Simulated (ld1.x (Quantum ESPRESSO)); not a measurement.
An all-electron radial function and its pseudo partner (Np)

Columns: radius, all-electron u(r) and pseudo u(r) of the 6d shell (level -2.29 eV) of neptunium in the configuration [Xe] 4f14 5d10 5f4 6s2 6p6 6d1 7s2 7p0; PBEsol, scalar-relativistic, TM scheme, ld1.x (Quantum ESPRESSO) 7.5.

| r (bohr) | all-electron | pseudo |
| --- | --- | --- |
| 0.210 | -0.1258 | -0.0021 |
| 0.420 | 0.0223 | -0.0161 |
| 0.630 | 0.2556 | -0.0508 |
| 0.840 | 0.1934 | -0.1101 |
| 1.050 | -0.0027 | -0.1912 |
| 1.260 | -0.2049 | -0.2858 |
| 1.470 | -0.3657 | -0.3823 |
| 1.680 | -0.4774 | -0.4688 |
| 1.890 | -0.5464 | -0.5362 |
| 2.100 | -0.5827 | -0.5802 |
| 2.310 | -0.5955 | -0.6008 |
| 2.520 | -0.5923 | -0.6017 |
| 2.730 | -0.5786 | -0.5882 |
| 2.940 | -0.5583 | -0.5657 |
| 3.150 | -0.5340 | -0.5385 |
| 3.360 | -0.5075 | -0.5096 |
| 3.570 | -0.4798 | -0.4806 |
| 3.780 | -0.4518 | -0.4520 |
| 3.990 | -0.4240 | -0.4240 |
| 4.200 | -0.3966 | -0.3966 |
| 4.410 | -0.3699 | -0.3699 |
| 4.620 | -0.3442 | -0.3442 |
| 4.830 | -0.3194 | -0.3194 |
| 5.040 | -0.2958 | -0.2958 |
| 5.250 | -0.2735 | -0.2735 |
| 5.460 | -0.2524 | -0.2524 |

Q: How many radial nodes do the two functions have?

A: The all-electron 6d function has n − l − 1 = 3 (the table is too coarse to show those close to the nucleus); the pseudo-wave has 0, since the states of the same l below it are removed with the core.

Q: At about which radius was the pseudo-wave matched?

A: 4.20 bohr. The columns agree to 0.0005 from 3.78 bohr on; several derivatives are matched, so the curves merge somewhat inside the radius.

Q: Is the pseudo-wave norm-conserving?

A: Yes: the TM scheme keeps the norm inside the radius equal to the all-electron one, which fixes the energy derivative of the logarithmic derivative at the level.

The calculation behind this took 3 s on one thread (processor not recorded).
